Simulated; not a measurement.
**Nudged elastic band run: AlF$_{6}$H$_{3}$OW**

input.yaml

```yaml
crystal:
  periodic: [false, false, false]
  atoms:
    - { symbol: W, position_ang: [-0.157392, -0.079454, -0.241856] }
    - { symbol: F, position_ang: [-0.656627, -0.020312, 1.545122] }
    - { symbol: F, position_ang: [1.670487, 0.141567, 0.308025] }
    - { symbol: F, position_ang: [-0.319706, 1.763127, -0.370606] }
    - { symbol: F, position_ang: [-1.909099, -0.319056, -0.782509] }
    - { symbol: F, position_ang: [0.082957, -1.919729, -0.107067] }
    - { symbol: F, position_ang: [0.439694, -0.148693, -2.001125] }
    - { symbol: O, position_ang: [1.657513, 1.859589, 2.538261] }
    - { symbol: Al, position_ang: [2.978635, 1.111116, 1.686358] }
    - { symbol: H, position_ang: [3.650734, -0.218201, 2.28462] }
    - { symbol: H, position_ang: [3.675218, 2.04833, 0.595622] }
    - { symbol: H, position_ang: [1.275686, 1.479114, 3.344953] }
basis:
  gaussian: { orbitals: def2-SVP }
hamiltonian:
  xc: pbe
neb:
  order_check: false
  images: 7
  f_tol: 0.05
  max_iterations: 60
  final_atoms:
    - { symbol: W, position_ang: [0.57659743, 0.04387682, -0.58509012] }
    - { symbol: F, position_ang: [0.66533927, 1.04641413, 2.8650876] }
    - { symbol: F, position_ang: [1.58176644, -0.29414871, -2.09541916] }
    - { symbol: F, position_ang: [0.2832922, 1.80770559, -1.13474201] }
    - { symbol: F, position_ang: [-0.60933865, 0.39956786, 1.05311597] }
    - { symbol: F, position_ang: [0.63701545, -1.76197697, -0.10106173] }
    - { symbol: F, position_ang: [-1.13251605, -0.32684736, -1.28292732] }
    - { symbol: O, position_ang: [1.87239808, 0.50806721, 0.57166196] }
    - { symbol: Al, position_ang: [2.44460455, 1.07136041, 2.27942712] }
    - { symbol: H, position_ang: [3.19786814, -0.13703614, 2.98431247] }
    - { symbol: H, position_ang: [2.89424244, 2.59221008, 2.18168054] }
    - { symbol: H, position_ang: [-0.02316931, 0.74820508, 2.06375267] }
  initial_path:
    images:
      - { positions_ang: [[-0.157392, -0.079454, -0.241856], [-0.656627, -0.020312, 1.545122], [1.670487, 0.141567, 0.308025], [-0.319706, 1.763127, -0.370606], [-1.909099, -0.319056, -0.782509], [0.082957, -1.919729, -0.107067], [0.439694, -0.148693, -2.001125], [1.657513, 1.859589, 2.538261], [2.978635, 1.111116, 1.686358], [3.650734, -0.218201, 2.28462], [3.675218, 2.04833, 0.595622], [1.275686, 1.479114, 3.344953]] }
      - { positions_ang: [[-0.10926046, -0.06962635, -0.18669773], [-0.51319384, 0.01224585, 1.70146086], [1.7234485, 0.09221767, 0.2508506], [-0.22537437, 1.77371556, -0.31454935], [-1.88484042, -0.24540611, -0.61732506], [0.06537971, -1.91123875, -0.05431685], [0.36336686, -0.15310289, -1.96690466], [1.61457276, 1.77604779, 2.06836546], [2.95340576, 1.1413106, 1.69692226], [3.58825672, -0.2190352, 2.20017544], [3.65001689, 2.14322864, 1.05872267], [1.16232189, 1.35704119, 2.96309436]] }
      - { positions_ang: [[-0.06112891, -0.0597987, -0.13153945], [-0.36976067, 0.04480369, 1.85779972], [1.77641001, 0.04286833, 0.19367621], [-0.13104275, 1.78430411, -0.2584927], [-1.86058183, -0.17175623, -0.45214111], [0.04780242, -1.9027485, -0.0015667], [0.28703971, -0.15751278, -1.93268433], [1.57163252, 1.69250659, 1.59846991], [2.92817652, 1.17150521, 1.70748652], [3.52577943, -0.2198694, 2.11573088], [3.62481579, 2.23812728, 1.52182333], [1.04895778, 1.23496839, 2.58123572]] }
      - { positions_ang: [[-0.01299737, -0.04997104, -0.07638118], [-0.22632751, 0.07736154, 2.01413859], [1.82937151, -0.006481, 0.13650181], [-0.03671112, 1.79489267, -0.20243605], [-1.83632325, -0.09810634, -0.28695717], [0.03022513, -1.89425826, 0.05118344], [0.21071257, -0.16192266, -1.89846399], [1.52869227, 1.60896538, 1.12857437], [2.90294728, 1.20169981, 1.71805078], [3.46330215, -0.22070359, 2.03128632], [3.59961468, 2.33302592, 1.984924], [0.93559367, 1.11289558, 2.19937708]] }
      - { positions_ang: [[0.03513417, -0.04014339, -0.0212229], [-0.08289435, 0.10991939, 2.17047745], [1.88233301, -0.05583033, 0.07932741], [0.0576205, 1.80548122, -0.1463794], [-1.81206467, -0.02445645, -0.12177322], [0.01264784, -1.88576801, 0.10393359], [0.13438542, -0.16633255, -1.86424365], [1.48575203, 1.52542418, 0.65867882], [2.87771804, 1.23189442, 1.72861503], [3.40082487, -0.22153779, 1.94684177], [3.57441358, 2.42792455, 2.44802466], [0.82222956, 0.99082277, 1.81751844]] }
      - { positions_ang: [[0.17049998, -0.01913834, -0.16218971], [0.10416406, 0.34404307, 2.34412999], [1.80719137, -0.11540993, -0.46435923], [0.11403843, 1.80603731, -0.39347005], [-1.51138316, 0.08154963, 0.17194908], [0.16873974, -1.85482025, 0.05268476], [-0.18233995, -0.20646125, -1.71891457], [1.58241354, 1.27108493, 0.63692461], [2.76943967, 1.19176091, 1.86631806], [3.35008568, -0.20041238, 2.20620944], [3.40437079, 2.46899594, 2.38143863], [0.61087984, 0.93016835, 1.879077]] }
      - { positions_ang: [[0.3058658, 0.00186672, -0.30315651], [0.29122246, 0.57816676, 2.51778252], [1.73204972, -0.17498952, -1.00804587], [0.17045635, 1.8065934, -0.64056071], [-1.21070166, 0.1875557, 0.46567138], [0.32483164, -1.82387249, 0.00143593], [-0.49906531, -0.24658995, -1.57358549], [1.67907506, 1.01674569, 0.61517039], [2.6611613, 1.15162741, 2.00402108], [3.2993465, -0.17928697, 2.46557712], [3.23432801, 2.51006732, 2.3148526], [0.39953012, 0.86951393, 1.94063555]] }
      - { positions_ang: [[0.44123161, 0.02287177, -0.44412331], [0.47828086, 0.81229045, 2.69143506], [1.65690808, -0.23456911, -1.55173251], [0.22687428, 1.8071495, -0.88765136], [-0.91002015, 0.29356178, 0.75939367], [0.48092355, -1.79292473, -0.0498129], [-0.81579068, -0.28671865, -1.4282564], [1.77573657, 0.76240645, 0.59341618], [2.55288293, 1.11149391, 2.1417241], [3.24860732, -0.15816156, 2.72494479], [3.06428523, 2.5511387, 2.24826657], [0.18818041, 0.8088595, 2.00219411]] }
      - { positions_ang: [[0.57659743, 0.04387682, -0.58509012], [0.66533927, 1.04641413, 2.8650876], [1.58176644, -0.29414871, -2.09541916], [0.2832922, 1.80770559, -1.13474201], [-0.60933865, 0.39956786, 1.05311597], [0.63701545, -1.76197697, -0.10106173], [-1.13251605, -0.32684736, -1.28292732], [1.87239808, 0.50806721, 0.57166196], [2.44460455, 1.07136041, 2.27942712], [3.19786814, -0.13703614, 2.98431247], [2.89424244, 2.59221008, 2.18168054], [-0.02316931, 0.74820508, 2.06375267]] }
```

Run as:

```bash
$ dft run input.yaml --threads 4 --pin off --max-ram 5120MiB --backend cpu --events-out ev --progress --plain --runs-dir out
```

Output, in part (warnings, iteration lines):

```
NEB end point (image 0): max|allowed force component| = 2.707e-2 eV/Å (the criterion of neb.relax_end_points is 1.000e-2)
NEB end point (image 8): max|allowed force component| = 9.302e-3 eV/Å (the criterion of neb.relax_end_points is 1.000e-2)
NEB iter   1: max|band force component| = 4.458e1 eV/Å  barrier→ = 13.7794 eV  barrier← = 14.9965 eV  Δτ_max = 0.1978 Å  (649 SCF iters)
NEB iter   2: max|band force component| = 7.492e0 eV/Å  barrier→ = 4.5457 eV  barrier← = 5.7627 eV  Δτ_max = 0.2000 Å  (310 SCF iters)
NEB iter   3: max|band force component| = 9.996e0 eV/Å  barrier→ = 2.0787 eV  barrier← = 3.2957 eV  Δτ_max = 0.1020 Å  (286 SCF iters)
NEB iter   4: max|band force component| = 1.464e0 eV/Å  barrier→ = 1.4882 eV  barrier← = 2.7053 eV  Δτ_max = 0.1954 Å  (256 SCF iters)
NEB iter   5: max|band force component| = 1.218e0 eV/Å  barrier→ = 1.1341 eV  barrier← = 2.3512 eV  Δτ_max = 0.2000 Å  (255 SCF iters)
NEB iter   6: max|band force component| = 9.607e-1 eV/Å  barrier→ = 1.0643 eV  barrier← = 2.2814 eV  Δτ_max = 0.1975 Å  (262 SCF iters)
NEB iter   7: max|band force component| = 1.453e0 eV/Å  barrier→ = 1.0155 eV  barrier← = 2.2325 eV  Δτ_max = 0.1021 Å  (260 SCF iters)
NEB iter   8: max|band force component| = 2.011e0 eV/Å  barrier→ = 1.1686 eV  barrier← = 2.3856 eV  Δτ_max = 0.0505 Å  (260 SCF iters)
NEB iter   9: max|band force component| = 7.388e-1 eV/Å  barrier→ = 1.0280 eV  barrier← = 2.2451 eV  Δτ_max = 0.1013 Å  (241 SCF iters)
NEB iter  10: max|band force component| = 7.273e-1 eV/Å  barrier→ = 0.9833 eV  barrier← = 2.2004 eV  Δτ_max = 0.1008 Å  (245 SCF iters)
NEB iter  11: max|band force component| = 8.110e-1 eV/Å  barrier→ = 0.8963 eV  barrier← = 2.1133 eV  Δτ_max = 0.0505 Å  (244 SCF iters)
NEB iter  12: max|band force component| = 8.451e-1 eV/Å  barrier→ = 0.8786 eV  barrier← = 2.0957 eV  Δτ_max = 0.1019 Å  (234 SCF iters)
NEB iter  13: max|band force component| = 7.293e-1 eV/Å  barrier→ = 0.7857 eV  barrier← = 2.0028 eV  Δτ_max = 0.2000 Å  (254 SCF iters)
NEB iter  14: max|band force component| = 8.842e-1 eV/Å  barrier→ = 0.5921 eV  barrier← = 1.8092 eV  Δτ_max = 0.2000 Å  (261 SCF iters)
NEB iter  15: max|band force component| = 1.173e0 eV/Å  barrier→ = 0.4434 eV  barrier← = 1.6604 eV  Δτ_max = 0.1003 Å  (262 SCF iters)
NEB iter  16: max|band force component| = 8.827e-1 eV/Å  barrier→ = 0.4241 eV  barrier← = 1.6412 eV  Δτ_max = 0.1008 Å  (247 SCF iters)
NEB iter  17: max|band force component| = 5.633e-1 eV/Å  barrier→ = 0.3876 eV  barrier← = 1.6046 eV  Δτ_max = 0.1010 Å  (252 SCF iters)
NEB iter  18: max|band force component| = 6.646e-1 eV/Å  barrier→ = 0.3571 eV  barrier← = 1.5742 eV  Δτ_max = 0.0500 Å  (255 SCF iters)
NEB iter  19: max|band force component| = 5.661e-1 eV/Å  barrier→ = 0.3340 eV  barrier← = 1.5511 eV  Δτ_max = 0.1002 Å  (233 SCF iters)
NEB iter  20: max|band force component| = 7.109e-1 eV/Å  barrier→ = 0.2739 eV  barrier← = 1.4910 eV  Δτ_max = 0.0999 Å  (256 SCF iters)
NEB iter  21: max|band force component| = 6.865e-1 eV/Å  barrier→ = 0.1958 eV  barrier← = 1.4129 eV  Δτ_max = 0.2000 Å  (251 SCF iters)
NEB iter  22: max|band force component| = 1.344e0 eV/Å  barrier→ = 0.0460 eV  barrier← = 1.2631 eV  Δτ_max = 0.1003 Å  (256 SCF iters)
NEB iter  23: max|band force component| = 4.403e-1 eV/Å  barrier→ = 0.0355 eV  barrier← = 1.2526 eV  CI = image 1  Δτ_max = 0.2000 Å  (262 SCF iters)
NEB iter  24: max|band force component| = 1.876e0 eV/Å  barrier→ = 0.1022 eV  barrier← = 1.3192 eV  CI = image 4  Δτ_max = 0.1000 Å  (272 SCF iters)
NEB iter  25: max|band force component| = 1.194e0 eV/Å  barrier→ = 0.1962 eV  barrier← = 1.4133 eV  CI = image 4  Δτ_max = 0.2000 Å  (258 SCF iters)
NEB iter  26: max|band force component| = 1.039e0 eV/Å  barrier→ = 0.0971 eV  barrier← = 1.3142 eV  CI = image 4  Δτ_max = 0.2000 Å  (267 SCF iters)
NEB iter  27: max|band force component| = 9.133e-1 eV/Å  barrier→ = 0.0318 eV  barrier← = 1.2488 eV  CI = image 1  Δτ_max = 0.2000 Å  (264 SCF iters)
NEB iter  28: max|band force component| = 1.200e0 eV/Å  barrier→ = 0.0296 eV  barrier← = 1.2467 eV  CI = image 1  Δτ_max = 0.1017 Å  (256 SCF iters)
NEB iter  29: max|band force component| = 1.249e0 eV/Å  barrier→ = 0.0258 eV  barrier← = 1.2429 eV  CI = image 1  Δτ_max = 0.2000 Å  (258 SCF iters)
NEB iter  30: max|band force component| = 6.168e0 eV/Å  barrier→ = 0.0219 eV  barrier← = 1.2390 eV  CI = image 1  Δτ_max = 0.1023 Å  (250 SCF iters)
NEB iter  31: max|band force component| = 2.223e0 eV/Å  barrier→ = 0.0214 eV  barrier← = 1.2385 eV  CI = image 1  Δτ_max = 0.1982 Å  (254 SCF iters)
NEB iter  32: max|band force component| = 1.198e0 eV/Å  barrier→ = 0.0424 eV  barrier← = 1.2594 eV  CI = image 1  Δτ_max = 0.2000 Å  (262 SCF iters)
NEB iter  33: max|band force component| = 1.009e0 eV/Å  barrier→ = 0.0359 eV  barrier← = 1.2530 eV  CI = image 1  Δτ_max = 0.2000 Å  (259 SCF iters)
NEB iter  34: max|band force component| = 4.395e-1 eV/Å  barrier→ = 0.0222 eV  barrier← = 1.2393 eV  CI = image 1  Δτ_max = 0.2000 Å  (260 SCF iters)
NEB iter  35: max|band force component| = 6.691e-1 eV/Å  barrier→ = 0.0186 eV  barrier← = 1.2357 eV  CI = image 1  Δτ_max = 0.0998 Å  (264 SCF iters)
NEB iter  36: max|band force component| = 3.156e-1 eV/Å  barrier→ = 0.0177 eV  barrier← = 1.2348 eV  CI = image 1  Δτ_max = 0.2000 Å  (256 SCF iters)
NEB iter  37: max|band force component| = 6.377e-1 eV/Å  barrier→ = 0.0172 eV  barrier← = 1.2343 eV  CI = image 1  Δτ_max = 0.0997 Å  (250 SCF iters)
NEB iter  38: max|band force component| = 2.112e-1 eV/Å  barrier→ = 0.0171 eV  barrier← = 1.2342 eV  CI = image 1  Δτ_max = 0.2000 Å  (239 SCF iters)
NEB iter  39: max|band force component| = 4.347e-1 eV/Å  barrier→ = 0.0170 eV  barrier← = 1.2340 eV  CI = image 1  Δτ_max = 0.1004 Å  (246 SCF iters)
NEB iter  40: max|band force component| = 2.059e-1 eV/Å  barrier→ = 0.0169 eV  barrier← = 1.2340 eV  CI = image 1  Δτ_max = 0.1988 Å  (243 SCF iters)
NEB iter  41: max|band force component| = 2.436e-1 eV/Å  barrier→ = 0.0168 eV  barrier← = 1.2338 eV  CI = image 1  Δτ_max = 0.1914 Å  (251 SCF iters)
NEB iter  42: max|band force component| = 1.882e-1 eV/Å  barrier→ = 0.0168 eV  barrier← = 1.2339 eV  CI = image 1  Δτ_max = 0.1979 Å  (250 SCF iters)
NEB iter  43: max|band force component| = 3.024e-1 eV/Å  barrier→ = 0.0165 eV  barrier← = 1.2336 eV  CI = image 1  Δτ_max = 0.1003 Å  (248 SCF iters)
NEB iter  44: max|band force component| = 2.015e-1 eV/Å  barrier→ = 0.0165 eV  barrier← = 1.2335 eV  CI = image 1  Δτ_max = 0.0998 Å  (246 SCF iters)
NEB iter  45: max|band force component| = 2.050e-1 eV/Å  barrier→ = 0.0164 eV  barrier← = 1.2335 eV  CI = image 1  Δτ_max = 0.0498 Å  (235 SCF iters)
NEB iter  46: max|band force component| = 1.749e-1 eV/Å  barrier→ = 0.0164 eV  barrier← = 1.2334 eV  CI = image 1  Δτ_max = 0.0500 Å  (234 SCF iters)
NEB iter  47: max|band force component| = 1.391e-1 eV/Å  barrier→ = 0.0163 eV  barrier← = 1.2334 eV  CI = image 1  Δτ_max = 0.0502 Å  (233 SCF iters)
NEB iter  48: max|band force component| = 9.803e-2 eV/Å  barrier→ = 0.0162 eV  barrier← = 1.2333 eV  CI = image 1  Δτ_max = 0.1006 Å  (234 SCF iters)
NEB iter  49: max|band force component| = 1.115e-1 eV/Å  barrier→ = 0.0162 eV  barrier← = 1.2333 eV  CI = image 1  Δτ_max = 0.0504 Å  (242 SCF iters)
NEB iter  50: max|band force component| = 8.493e-2 eV/Å  barrier→ = 0.0162 eV  barrier← = 1.2332 eV  CI = image 1  Δτ_max = 0.0504 Å  (235 SCF iters)
NEB iter  51: max|band force component| = 1.176e-1 eV/Å  barrier→ = 0.0161 eV  barrier← = 1.2332 eV  CI = image 1  Δτ_max = 0.0251 Å  (235 SCF iters)
NEB iter  52: max|band force component| = 7.833e-2 eV/Å  barrier→ = 0.0161 eV  barrier← = 1.2332 eV  CI = image 1  Δτ_max = 0.0250 Å  (232 SCF iters)
NEB iter  53: max|band force component| = 8.966e-2 eV/Å  barrier→ = 0.0161 eV  barrier← = 1.2332 eV  CI = image 1  Δτ_max = 0.0501 Å  (229 SCF iters)
NEB iter  54: max|band force component| = 9.327e-2 eV/Å  barrier→ = 0.0161 eV  barrier← = 1.2332 eV  CI = image 1  Δτ_max = 0.0496 Å  (234 SCF iters)
NEB iter  55: max|band force component| = 9.437e-2 eV/Å  barrier→ = 0.0161 eV  barrier← = 1.2331 eV  CI = image 1  Δτ_max = 0.0496 Å  (231 SCF iters)
NEB iter  56: max|band force component| = 8.177e-2 eV/Å  barrier→ = 0.0161 eV  barrier← = 1.2331 eV  CI = image 1  Δτ_max = 0.0500 Å  (235 SCF iters)
NEB iter  57: max|band force component| = 9.423e-2 eV/Å  barrier→ = 0.0161 eV  barrier← = 1.2331 eV  CI = image 1  Δτ_max = 0.0496 Å  (237 SCF iters)
NEB iter  58: max|band force component| = 9.541e-2 eV/Å  barrier→ = 0.0161 eV  barrier← = 1.2331 eV  CI = image 1  Δτ_max = 0.0500 Å  (226 SCF iters)
NEB iter  59: max|band force component| = 9.712e-2 eV/Å  barrier→ = 0.0161 eV  barrier← = 1.2331 eV  CI = image 1  Δτ_max = 0.0994 Å  (220 SCF iters)
NEB iter  60: max|band force component| = 1.059e-1 eV/Å  barrier→ = 0.0161 eV  barrier← = 1.2331 eV  CI = image 1  Δτ_max = 0.2000 Å  (234 SCF iters)
Error: NEB band did not converge after 60 iterations: max|band force component| = 1.06e-1 eV/Å (threshold 5.0e-2); raise `neb.max_iterations` in a new run, which can start from the last band evaluated (`neb.initial_path`, with `crystal.atoms` and `neb.final_atoms` set to its first and last images), …
```

The run ended unconverged. The band didn't meet its force threshold, so its energies are provisional: the largest band force was still 0.11 eV/Å, and over the last iterations the top stayed at 0.02 eV. Neighbouring images lie up to 2.9 Å apart, so the band is torn or far too coarse. The orbitals stay closed-shell, which can raise the energy where a bond breaks towards radicals; this wasn't checked here.

Final band (atoms are numbered from 1 in the order of the input):

| image | path coordinate (Å) | energy (eV) | W1–F2 (Å) | O8–H12 (Å) | W1–O8 (Å) |
| --- | --- | --- | --- | --- | --- |
| 0 | 0.00 | 0.000 | 1.86 | 0.97 | 3.84 |
| 1 | 1.70 | 0.016 | 1.86 | 0.97 | 3.95 |
| 2 | 4.56 | -0.903 | 1.86 | 0.98 | 2.09 |
| 3 | 7.41 | -0.625 | 1.89 | 0.98 | 2.08 |
| 4 | 10.26 | -0.359 | 1.95 | 0.99 | 2.07 |
| 5 | 13.11 | -0.472 | 3.93 | 1.63 | 1.81 |
| 6 | 15.96 | -0.575 | 4.58 | 3.41 | 1.80 |
| 7 | 18.84 | -0.582 | 4.22 | 1.71 | 1.86 |
| 8 | 21.71 | -1.217 | 3.59 | 2.42 | 1.80 |

The run took 22 min on 4 threads of Arm Neoverse V1, with other jobs on the host, peak memory 0.28 GiB.
